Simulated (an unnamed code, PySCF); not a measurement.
Energy difference 4 R1 + R2 → 2 P1 + 3 P2, each structure at its B3LYP-D3(BJ)/def2-TZVP stationary point, reached from a drawn start (curvature not checked).
R1, H2 (SMILES [H][H]) (charge 0, multiplicity 1):
```xyz
2

H      0.000     0.000     0.372
H      0.000     0.000    -0.372
```
P1: NH3 (SMILES N), charge 0, multiplicity 1.
P2: SiH4 (SMILES [SiH4]), charge 0, multiplicity 1.
R2, H10N2Si3 (SMILES [SiH3]N[SiH2]N[SiH3]) (charge 0, multiplicity 1):
```xyz
15

Si     0.10175    -1.04461     0.86196
N     -1.42523    -0.27266     1.09277
Si    -2.19949     0.81984    -0.00401
N      1.27404     0.08308     0.28869
Si     2.17069     0.08459    -1.19249
H      0.45359    -1.63191     2.17745
H      0.06756    -2.10413    -0.17007
H     -1.89552    -0.45984     1.96658
H     -3.66865     0.62853     0.05050
H     -1.69974     0.53072    -1.36694
H     -1.91994     2.24658     0.29791
H      1.45863     0.86374     0.90639
H      3.60032    -0.26637    -0.99868
H      1.55485    -0.90880    -2.09691
H      2.12713     1.43104    -1.81333
```

P less R. No zero-point or thermal terms. One arrangement of each flexible species, with no search for the lowest.

Correlated levels freeze the cores. CBS: X⁻³ extrapolation of the correlation energy, Hartree–Fock from the larger set.

Run with the unnamed code (Gaussian orbitals); PySCF for M06-2X. No computed number here is a measurement.

Q: Estimate the reaction energy that M06-2X/def2-TZVPP returns for this input.

A: 40.3 kcal/mol

Q: Give the reaction energy at the level MP2/CBS(cc-pV(T+d)Z, cc-pV(Q+d)Z) + ΔCCSD(T)/cc-pV(T+d)Z.

A: 32.9 kcal/mol

Q: Estimate the reaction energy that B2PLYP/def2-TZVPP returns for this input.

A: 27.5 kcal/mol

The unnamed code is an electronic-structure program.
